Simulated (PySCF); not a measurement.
A GIAO shielding run with PySCF 2.14.0 with density-fitted response routines (density fitting, non-relativistic, gas phase) on SMILES C(C(C=C)=S)[SiH2]C#N, C5H7NSSi:

```
$ OMP_NUM_THREADS=1 python probes_run.py task.json out

{"job": {"kind": "nmr", "xc": "PBE0", "basis": "pcSseg-1"}, "charge": 0, "multiplicity": 1}
C     -1.302551     1.493619    -0.406937
C     -1.416490     0.236062    -0.833988
C     -0.916420    -0.942689    -0.167761
S     -1.107430    -2.404624    -0.896821
C     -0.196443    -0.850527     1.120459
Si     1.691280    -0.629797     0.828976
C      1.919115     1.001201    -0.054249
N      2.071441     2.001463    -0.591099
H     -1.698011     2.311036    -0.984193
H     -0.809029     1.762558     0.511213
H     -1.922100     0.033817    -1.769278
H     -0.576078    -0.034126     1.734765
H     -0.321727    -1.782780     1.672021
H      2.219591    -1.672667    -0.044245
H      2.360439    -0.514555     2.125362
```

Hardware: 1 thread of an Arm Neoverse N1, shared host. The job also computes population analyses, field gradients.

**Question.** How large is the calculation?

**Answer.** 74 electrons, 185 basis functions and 999 auxiliary functions.

**Question.** How long does it take, and how much memory does it need?

**Answer.** 44 s of wall time, with 15 SCF cycles and 6 response iterations; peak memory 0.84 GiB. Times on a shared host scatter by some tens of per cent.
